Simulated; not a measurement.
CH7GaOSi, SMILES `C[SiH](O)[GaH2]`. The species carries charge 0 and has multiplicity 1.

```xyz
11

C     0.587   -1.514    0.128
Si    0.111    0.166   -0.547
O     1.381    1.240   -0.467
Ga   -1.607    1.297    0.735
H    -0.263   -2.201    0.063
H     1.410   -1.953   -0.443
H     0.889   -1.450    1.175
H    -0.282   -0.036   -1.978
H     2.139    1.072   -1.029
H    -1.751    1.067    2.289
H    -2.614    2.312    0.074
```

(1) What are the harmonic wavenumbers in cm⁻¹ at PBE0-D4/def2-TZVP (finite differences of forces, unscaled)? (An estimate is asked.)

## Answers

(1) The calculation gave: 30i, 110, 146, 172, 180, 250, 332, 400, 554, 654, 685, 747, 748, 783, 834, 905, 928, 1271, 1442, 1447, 1933, 1943, 2149, 3039, 3118, 3134, 3904.

Wall times of runs on this molecule (11 atoms): PBE0-D4/def2-TZVP relaxation, 1.9 min; PBE0-D4/def2-TZVP vibrational analysis, 4.6 min. They ran on 2 threads of Arm Neoverse V1. The hosts were shared, and the program was a development build.
